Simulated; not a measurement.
The nobelium ion No48+, configuration [Kr] 4d10 4f8.

Method: scalar-relativistic Kohn-Sham, LB94 model potential, spin-polarised, spherical densities, finite nucleus; open shells are filled with parallel spins first (spin-orbit coupling, left out, can overturn this in heavy ions); Fermi nuclear charge, rms radius 5.9 fm (estimated from 0.836 A^(1/3) + 0.57 fm); computed with a radial shooting solver on a logarithmic mesh with Libxc functionals.

Energy parts (hartree):
part                   energy
kinetic            43749.2843
electron-nucleus  -86619.9927
Hartree             8264.4741
(The LB94 potential has no energy functional, so no total or exchange-correlation energy is given.)

Orbitals (lengths in bohr, moments of r in powers of bohr; <r^-3> diverges for s and p1/2; r(max) is where P^2 peaks):
| orbital | occ. | eigenvalue (hartree) | <r^-3> | <1/r> | r(max) |
|---|---|---|---|---|---|
| 1s up | 1 | -5605.486 | - | 150.0 | 0.006625 |
| 1s down | 1 | -5605.486 | - | 150.0 | 0.006625 |
| 2s up | 1 | -1155.944 | - | 35.45 | 0.04079 |
| 2s down | 1 | -1155.957 | - | 35.45 | 0.04079 |
| 2p up | 3 | -936.2765 | 75210 | 27.68 | 0.03608 |
| 2p down | 3 | -936.2881 | 75210 | 27.68 | 0.03608 |
| 3s up | 1 | -357.8706 | - | 12.94 | 0.1163 |
| 3s down | 1 | -357.8202 | - | 12.95 | 0.1163 |
| 3p up | 3 | -298.1223 | 19190 | 10.82 | 0.1217 |
| 3p down | 3 | -298.0361 | 19220 | 10.83 | 0.1217 |
| 3d up | 5 | -254.7147 | 1917 | 9.897 | 0.10000 |
| 3d down | 5 | -254.6610 | 1920 | 9.904 | 0.09997 |
| 4s up | 1 | -147.5091 | - | 5.861 | 0.2540 |
| 4s down | 1 | -147.0000 | - | 5.855 | 0.2540 |
| 4p up | 3 | -127.2192 | 5806 | 5.047 | 0.2747 |
| 4p down | 3 | -126.7500 | 5781 | 5.038 | 0.2749 |
| 4d up | 5 | -110.3417 | 559.4 | 4.615 | 0.2740 |
| 4d down | 5 | -109.8806 | 556.9 | 4.606 | 0.2742 |
| 4f up | 7 | -94.58762 | 136.9 | 4.327 | 0.2273 |
| 4f down | 1 | -94.13130 | 137.2 | 4.328 | 0.2269 |

The highest occupied level is 4f down at -2561.4 eV. Summed over all electrons, <r^2> = 2.653 bohr^2, which gives a Langevin (diamagnetic) susceptibility term of -2.1 x 10^-6 cm^3/mol. Spin moment in Bohr magnetons: 6. The spin density at the nucleus is -85.2 e/bohr^3 (1s 0.6, 2s 20.5, 3s -277.9, 4s 171.7).

Time and hardware: the calculation behind this needed 0.21 s (wall time) on one thread (processor not recorded).
